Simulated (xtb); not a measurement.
Here is a job for xtb.
```
$ xtb mol.xyz --gfn 1 --chrg -1 --vomega --json

# file mol.xyz
7

C      1.03122527     0.26943619    -0.15666116
N      0.07689921     1.17287628     0.12394473
C     -0.98983936     0.36178684     0.22336621
N     -0.72726811    -0.91718413     0.02493251
N      0.60301301    -0.97797007    -0.22520459
H      2.06709405     0.54175000    -0.31383194
H     -1.98391828     0.72685719     0.44789311
```

What does this run give for the vertical ionisation energy (with the method's empirical shift), vertical electron affinity (with the method's empirical shift)?


The vertical ionisation energy (with the method's empirical shift) is 3.62 eV and the vertical electron affinity (with the method's empirical shift) is -9.46 eV. The affinity is that of an anion: the extra electron of the dianion is unbound and is held only by the small atom-centred basis, so this value is no physical attachment energy.
